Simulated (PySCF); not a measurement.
**Working out the ionisation energy of At**

At [Xe] 4f14 5d10 6s2 6p5 (2P) → At+ [Xe] 4f14 5d10 6s2 6p4 (3P). All numbers are calculated (PySCF 2.14, scalar relativity through the core potential, in aug-cc-pwCVTZ-PP with ECP60MDF). Frozen: nothing. Energies in hartree (1 hartree = 27.21139 eV):

```tsv
part	At (lower)	At+ (upper)
UHF	-261.361135	-261.031402
MP2 opposite-spin	-0.549167	-0.525738
MP2 same-spin	-0.291142	-0.281050
```

What does Hartree-Fock give?

(-261.031402) − (-261.361135) = 0.329733 hartree = 8.972 eV.

What do MP2 and SCS-MP2 (6/5 opposite-spin, 1/3 same-spin) give?

The opposite-spin parts differ by 0.638 eV and the same-spin parts by 0.275 eV. MP2: 8.972 + (0.638) + (0.275) = 9.885 eV. SCS-MP2: 8.972 + 1.2 × (0.638) + (0.275)/3 = 9.829 eV.

Reference: 9.318 eV (measured; NIST Atomic Spectra Database, ionization energies), between the lowest levels; spin-orbit coupling is absent from the calculation.

What remains against the reference includes basis incompleteness and correlation beyond second order.
